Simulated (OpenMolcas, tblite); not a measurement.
**How methods differ on C2H3AlF2 (SMILES C=[CH][Al]([F])[F])**

C2H3AlF2: 8 atoms, total charge 0, spin state singlet. As SMILES, `C=[CH][Al]([F])[F]`. Geometry: relaxed at PBE0-D4/def2-TZVP.

Quantity: the dipole moment, in D. The values are calculated.

```tsv
level	kind	program	value (D)	CPU time
IPEA1-xTB	semi-empirical	tblite	4.01	–
HF/def2-SVP	Hartree–Fock	OpenMolcas	2.53	6.7 s
SVWN5/def2-SVP	LDA	OpenMolcas	2.28	20 s
BLYP/def2-SVP	GGA	OpenMolcas	2.16	29 s
r2SCAN/def2-SVP	meta-GGA	OpenMolcas	2.25	37 s
B3LYP/def2-SVP	global hybrid	OpenMolcas	2.27	28 s
M06-2X/def2-SVP	hybrid meta-GGA	OpenMolcas	2.35	35 s
```

The values span 2.16 to 4.01 D. Magnitudes only. CPU times are rough (shared hosts, several kinds of processor).

Hardware used for the timed runs behind this: one thread of Arm Neoverse V2. The machines were shared with other jobs.
